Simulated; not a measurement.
Values are calculated unless marked as measured or tabulated.
Sr+, configuration [Kr] 5s1. Level of theory: Dirac Kohn-Sham, BLYP, spin-unpolarised, spherical densities, point nucleus (a radial shooting solver on a logarithmic mesh with Libxc functionals).

Spin-orbit splittings of the eigenvalues, e(l+1/2) - e(l-1/2), with zeta = 2 splitting/(2l+1) and mean radii in bohr:

shell,occ.,splitting (eV),zeta (eV),<r> j=l-1/2,<r> j=l+1/2
2p,6,68.46,45.64,0.1475,0.1516
3p,6,10.50,6.999,0.4915,0.5020
3d,10,1.832,0.7328,0.4963,0.5000
4p,6,1.177,0.7843,1.541,1.575

Time and hardware: the calculation behind this took 0.1 s of wall time on one thread (processor not recorded).
